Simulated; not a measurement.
A set of 12 reactions (group exchange), with CCSD(T)/CBS values in kJ/mol:

```csv
reaction,ΔE
`CC[Te][SiH3]` + `OBO` → `CC[Te]B(O)O` + SiH₄,20.6
`[SiH3]C1=CC1` + `B[SiH2][SiH2]CF` → `B[SiH2][SiH2][SiH3]` + `FCC1=CC1`,21.2
`CC(O)(O)[TeH]` + `O[SiH](O)O` → `O[Si](O)(O)[TeH]` + `CC(O)O`,-101.1
`[SiH3]C[SiH2][SeH]` + `BS` → `SB[SiH2][SeH]` + `C[SiH3]`,16.3
`[OH][Al]1[CH]=[C]1F` + CH₄ → `[CH3][Al]1[CH]=[C]1F` + H₂O,122.2
`[TeH]C1[O][AlH][SiH2]1` + `C#CN` → `NC#C[TeH]` + `C1[O][AlH][SiH2]1`,-1.0
`O[SiH](O)[SiH3]` + `CO[SiH](Cl)Cl` → `CO[Si]([SiH3])(Cl)Cl` + `O[SiH2]O`,-10.6
`CN[SiH2][AlH2]` + SiH₄ → `[AlH2][SiH2][SiH3]` + CH₃NH₂,18.2
`CCCCBr` + `[CH3][AlH][SH]` → `C[CH2][AlH][SH]` + `CCCBr`,17.0
`CB[Te][AlH2]` + CH₄ → `CB[Te]C` + `[AlH3]`,151.5
`[CH3][Al-]1([OH])[O]C=CC=[O+]1` + CH₄ → `[CH3][Al-]1([CH3])[O]C=CC=[O+]1` + H₂O,144.2
`C[SiH2]OCO` + `C[SiH](F)F` → `C[Si](F)(F)CO` + `C[SiH2]O`,-34.9
```

Isolated molecules relaxed with PBE0-D4/def2-TZVP; ΔE leaves out vibrations. CBS: MP2 limit from def2 TZ/QZ plus the TZ coupled-cluster correction, frozen cores. This one scheme is used for every species. DFT in def2-TZVPP. B3LYP here is the variant with VWN-RPA as its local correlation; programs differ in this. Elements past krypton have def2 core potentials. For Br, Se, Te outer-core shells are correlated without core-valence functions, which leaves a few kJ/mol of doubt a bond. Scalar relativity is left out up to krypton. One conformer a species, not always the lowest. Close contacts that the SMILES don't draw, and that count in the energies: F···B 1.84 Å in `B[SiH2][SiH2]CF`.

Give the mean, mean absolute and largest difference (level minus CCSD(T)/CBS, kJ/mol) for: r2SCAN-D4, PBE0-D4, B3LYP-D4, ωB97X-V, ωB97M-V, PBE, r2SCAN, B3LYP, MP2/def2-TZVPP, CCSD(T)/def2-TZVPP, HF/def2-QZVPP, SCS-MP2/def2-QZVPP, HF/CBS(def2), CCSD/CBS(def2). (An estimate is asked.)

Computed: 
| level | mean | mean absolute | largest |
| --- | --- | --- | --- |
| r2SCAN-D4 | -0.3 | 3.7 | -10.0 |
| PBE0-D4 | -4.2 | 5.9 | -12.8 |
| B3LYP-D4 | 0.0 | 3.0 | -6.5 |
| ωB97X-V | -1.2 | 3.0 | -11.5 |
| ωB97M-V | 0.2 | 2.8 | 8.3 |
| PBE | -4.7 | 6.4 | -16.3 |
| r2SCAN | -0.3 | 4.1 | -11.2 |
| B3LYP | -0.3 | 5.1 | -16.4 |
| MP2/def2-TZVPP | 2.0 | 3.5 | 6.7 |
| CCSD(T)/def2-TZVPP | -0.3 | 2.2 | -6.6 |
| HF/def2-QZVPP | 2.1 | 12.9 | -26.6 |
| SCS-MP2/def2-QZVPP | 2.4 | 3.3 | 10.1 |
| HF/CBS(def2) | 2.2 | 12.9 | -26.6 |
| CCSD/CBS(def2) | -0.2 | 2.0 | -5.0 |

The largest T1 diagnostic in the set is 0.017, for `[CH3][Al-]1([OH])[O]C=CC=[O+]1` (customary mark 0.02).

CCSD(T)/CBS is a level of theory with its own doubt, and the functionals carry their triple-zeta basis error, so these figures describe this set and don't rank the functionals.

Wall times of runs on species here (3 to 17 atoms): PBE0-D4/def2-TZVPP single point (44 runs), 0.2 to 19 s each on 2 to 4 threads, plus one NVIDIA H100 GPU for 4 of the runs; B97M-V/def2-TZVPP single point (35 runs), 0.55 to 44 s each on 2 to 4 threads, plus one NVIDIA H100 GPU for 3 of the runs; MP2/def2-QZVPP single point (33 runs), 4.9 to 55 s each on 2 to 4 threads, plus one NVIDIA H100 GPU for 6 of the runs; PBE0-D4/def2-TZVP vibrational analysis (33 runs), 0.8 s to 6.4 min each on 2 to 4 threads, plus one NVIDIA H100 GPU for 3 of the runs. They ran on various AMD EPYC, Arm Neoverse and Intel Xeon processors (where recorded). Some hosts and some GPUs were shared with other jobs. The program was a development build.
